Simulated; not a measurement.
fac-VBr3(THF)3 (C₁₂H₂₄Br₃O₃V). The state is a singlet with charge 0. Geometry PBE-D4/def2-SVP.

```xyz
43

V    -0.633    1.481   -0.107
Br   -2.935    1.840    0.698
O     1.422    0.996   -0.550
C     2.194    0.137    0.326
C     3.628    0.253   -0.175
C     3.685    1.730   -0.583
C     2.314    1.954   -1.212
H     1.769   -0.884    0.270
H     2.087    0.507    1.368
H     4.368   -0.022    0.601
H     3.791   -0.406   -1.054
H     3.792    2.369    0.316
H     4.515    1.967   -1.278
H     1.903    2.966   -1.041
H     2.284    1.729   -2.298
Br    0.329    3.257    1.235
O    -1.222   -0.324   -1.138
C    -0.252   -1.020   -1.971
C    -1.073   -1.906   -2.902
C    -2.332   -1.056   -3.103
C    -2.567   -0.495   -1.709
H     0.434   -1.582   -1.306
H     0.327   -0.255   -2.529
H    -0.533   -2.130   -3.843
H    -1.323   -2.871   -2.413
H    -2.130   -0.225   -3.810
H    -3.202   -1.631   -3.477
H    -3.068    0.489   -1.681
H    -3.122   -1.198   -1.050
Br   -0.846    2.516   -2.278
O    -0.476    0.141    1.676
C    -1.027   -1.199    1.599
C    -1.055   -1.694    3.038
C    -1.457   -0.414    3.780
C    -0.679    0.666    3.034
H    -0.384   -1.793    0.921
H    -2.051   -1.137    1.172
H    -1.766   -2.531    3.180
H    -0.048   -2.038    3.356
H    -2.546   -0.234    3.663
H    -1.221   -0.433    4.862
H    -1.224    1.625    2.953
H     0.329    0.856    3.460
```

Single mean-field runs in def2-TZVP are fitted with def2-universal-jkfit. The restricted singlet is unstable towards broken spin symmetry in Hartree–Fock (as tested in another run); at HF/STO-3G, PBE-D4/def2-TZVP, r2SCAN-D4/def2-TZVP, PBE0-D4/def2-TZVP and others this wasn't settled. At PBE-D4/def2-TZVP, r2SCAN-D4/def2-TZVP an occupied level lies above an empty one. The name describes the triplet; other states may take another shape. At PBE0-D4/def2-TZVP a triplet of charge 0 lies 1.68 eV below the restricted singlet, each at its own geometry.

Q: Estimate the orbital energies around the gap (eV) with HF/STO-3G, PBE-D4/def2-TZVP, r2SCAN-D4/def2-TZVP, PBE0-D4/def2-TZVP, CAM-B3LYP-D4/def2-TZVP.

A: 
| orbital | HF/STO-3G | PBE-D4/def2-TZVP | r2SCAN-D4/def2-TZVP | PBE0-D4/def2-TZVP | CAM-B3LYP-D4/def2-TZVP |
| --- | --- | --- | --- | --- | --- |
| HOMO−9 | -8.34 | -6.84 | -7.18 | -8.33 | -9.68 |
| HOMO−8 | -7.59 | -6.72 | -7.05 | -8.15 | -9.50 |
| HOMO−7 | -7.48 | -6.62 | -6.93 | -7.92 | -9.25 |
| HOMO−6 | -6.95 | -6.41 | -6.71 | -7.66 | -8.96 |
| HOMO−5 | -6.56 | -6.32 | -6.62 | -7.58 | -8.89 |
| HOMO−4 | -6.43 | -6.11 | -6.43 | -7.45 | -8.80 |
| HOMO−3 | -6.02 | -5.82 | -6.11 | -6.95 | -8.18 |
| HOMO−2 | -5.65 | -5.49 | -5.76 | -6.64 | -7.88 |
| HOMO−1 | -5.52 | -5.39 | -5.66 | -6.53 | -7.76 |
| HOMO | -4.97 | -2.60 | -3.04 | -4.97 | -6.64 |
| LUMO | 8.27 | -3.27 | -3.26 | -2.27 | -1.21 |
| LUMO+1 | 8.68 | -3.19 | -3.16 | -2.13 | -1.03 |
| LUMO+2 | 9.38 | -1.88 | -1.86 | -0.90 | 0.13 |
| LUMO+3 | 10.20 | -1.24 | -1.01 | -0.08 | 1.02 |
| LUMO+4 | 10.77 | -0.53 | 0.00 | 0.24 | 1.06 |
| LUMO+5 | 12.36 | 0.13 | 0.75 | 0.91 | 1.67 |

Cost: 5 timed runs behind this (inputs of 43 atoms) needed 2.5 to 10 s of wall time each (median 8.6 s), on one NVIDIA H100 GPU, with 4 threads of AMD EPYC 7R13. Of these: PBE0-D4/def2-TZVP single point, 7 s; r2SCAN-D4/def2-TZVP single point, 8.6 s; PBE-D4/def2-TZVP single point, 9 s; CAM-B3LYP-D4/def2-TZVP single point, 10 s. Launch command: `dft run in.yaml --threads 4 --pin off --events-out ev --progress --plain --max-ram 46080MiB --backend cuda --devices 0, --max-vram 37GiB`. Each time covers all that its run computed. The hosts and some GPUs were shared, and the program was a development build.
